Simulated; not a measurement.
Values are calculated unless marked as measured or tabulated.
Task: Valence configurations of neutral roentgenium (all share [Rn]). Level of theory: scalar-relativistic Kohn-Sham, PBE, spin-polarised, spherical densities, finite nucleus; open shells are filled with parallel spins first (spin-orbit coupling, left out, can overturn this in heavy ions); Fermi nuclear charge, rms radius 6.05 fm (estimated from 0.836 A^(1/3) + 0.57 fm) (a radial shooting solver on a logarithmic mesh with Libxc functionals). Order these by energy: 5f14 6d10 7p1; 5f14 6d10 7s0.5 7p0.5; 5f13 6d10 7s2; 5f13 6d10 7s1 7p1; 5f14 6d10 7s1; 5f13 6d9 7s1 7p2; 5f13.5 6d10 7s1 7p0.5; 5f14 6d9 7s0.5 7p1.5; 5f14 6d9 7s2; 5f14 6d9.5 7s1 7p0.5.

Result: From the lowest, in eV above it: 5f14 6d9 7s2 0.000; 5f14 6d10 7s1 1.706; 5f14 6d9.5 7s1 7p0.5 4.469; 5f14 6d10 7s0.5 7p0.5 5.593; 5f14 6d10 7p1 9.645; 5f14 6d9 7s0.5 7p1.5 12.113; 5f13.5 6d10 7s1 7p0.5 33.856; 5f13 6d10 7s2 60.124; 5f13 6d10 7s1 7p1 68.175; 5f13 6d9 7s1 7p2 76.773. A standard periodic table (an extrapolation for this element) lists [Rn] 5f14 6d10 7s1 as the ground configuration; this level of theory puts 5f14 6d9 7s2 lower, by 1.706 eV. The energies are those of spherical high-spin densities, not of single terms.

Cost: 10 timed runs behind this took 0.4 to 0.41 s of wall time each (median 0.4 s), on one thread (processor not recorded).
